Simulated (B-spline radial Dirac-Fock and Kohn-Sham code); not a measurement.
**Magnetic form factor of the 4f shell of Es⁵⁰⁺**

System: einsteinium as Es⁵⁰⁺, [Kr] 4d10 4f3.

These are calculated numbers from a radial finite-basis atomic code; the model is configuration-average Dirac-Fock orbitals. ⟨j_K⟩ is the integral of the 4f radial density with the spherical Bessel function j_K(4πsr), s = sin θ/λ.

Hund's rules give S = 3/2, L = 6, J = 9/2 for 4f3, so g = 0.727, and the dipole approximation is F = ⟨j0⟩ + C₂⟨j2⟩ with C₂ = (2 − g)/g = 1.750.

```
s (Å⁻¹)    ⟨j0⟩    ⟨j2⟩    ⟨j4⟩    ⟨j6⟩  F (dipole)
      0  1.0000  0.0000  0.0000  0.0000      1.0000
   0.06  0.9978  0.0009  0.0000  0.0000      0.9993
   0.07  0.9970  0.0012  0.0000  0.0000      0.9991
   0.08  0.9961  0.0015  0.0000  0.0000      0.9988
    0.1  0.9939  0.0024  0.0000  0.0000      0.9982
   0.12  0.9913  0.0035  0.0000  0.0000      0.9974
   0.15  0.9864  0.0054  0.0000  0.0000      0.9959
   0.18  0.9805  0.0078  0.0000  0.0000      0.9941
   0.21  0.9736  0.0105  0.0000  0.0000      0.9920
   0.25  0.9627  0.0148  0.0001  0.0000      0.9886
    0.3  0.9468  0.0211  0.0002  0.0000      0.9836
   0.36  0.9242  0.0298  0.0004  0.0000      0.9764
   0.44  0.8888  0.0434  0.0008  0.0000      0.9648
   0.52  0.8480  0.0588  0.0015  0.0000      0.9509
   0.63  0.7845  0.0820  0.0030  0.0001      0.9281
   0.75  0.7080  0.1088  0.0057  0.0002      0.8985
    0.9  0.6063  0.1421  0.0107  0.0005      0.8550
   1.08  0.4827  0.1782  0.0196  0.0013      0.7945
    1.3  0.3406  0.2115  0.0343  0.0034      0.7107
   1.56  0.1989  0.2313  0.0554  0.0078      0.6036
```

Radial moments of the shell: ⟨r²⟩ = 0.08232, ⟨r⁴⟩ = 0.01065, ⟨r⁶⟩ = 0.001997 in powers of bohr.
